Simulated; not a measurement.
Consider the redistribution: `C[SiH](O)Cl` + `[SH][Ti]([Cl])([Cl])[Cl]` → `O[SiH](S)Cl` + `[CH3][Ti]([Cl])([Cl])[Cl]`.

Program: an electronic-structure code. Geometries: PBE0-D4/def2-TZVP. ΔE: electronic, gas phase. CBS: MP2 limit from def2 TZ/QZ plus the TZ coupled-cluster correction, frozen cores. Functionals use def2-TZVPP. B3LYP here is the variant with VWN-RPA as its local correlation; programs differ in this. HSE06 is defined as in plane-wave codes. For Ti outer-core shells are correlated without core-valence functions, which leaves a few kJ/mol of doubt a bond. Scalar relativity is left out up to krypton. Each species was taken in one conformer, which may not be the lowest.

```csv
level,ΔE (kJ/mol)
HSE06-D4,56.8
PBE0,56.4
B3LYP,58.9
LC-ωPBE,46.9
RPA@PBE/def2-TZVPP,62.9
MP2/def2-SVP,88.3
SCS-MP2/def2-TZVPP,60.2
HF/CBS(def2),35.4
```

Task: What does CCSD(T)/CBS give? (Best estimate.)

Result: The calculation gave: +54.6 kJ/mol. The listed levels differ from it by 2.2, 1.8, 4.3, -7.7, 8.3, 33.7, 5.6, -19.2 kJ/mol.

Largest T1 diagnostic among the species: 0.026, so the coupled-cluster value is less sure than usual.

From BLYP to BHLYP (50 % exact exchange), in def2-TZVPP and without D4, ΔE moves by −17.2 kJ/mol. At CCSD(T), def2-SVP lies +15.7 kJ/mol from the extrapolated value and def2-TZVPP +5.5 kJ/mol.

CCSD(T)/CBS has its own doubt, a few kJ/mol and more with outer-core shells, so smaller differences from it don't rank the levels.

Wall-clock times of runs on species here (6 to 9 atoms): LC-wPBE/def2-TZVPP single point (2 runs), 3.2 to 3.3 s each; CCSD(T)/def2-SVP single point (4 runs), 2.3 to 13 s each; PBE0-D4/def2-TZVP relaxation (4 runs), 19 to 45 s each; CCSD(T)/def2-TZVPP single point (4 runs), 72 s to 4.4 min each. They ran on 2 to 4 threads of AMD EPYC 7R43 or Arm Neoverse V1 (where recorded). Some hosts were shared, and the program was a development build.
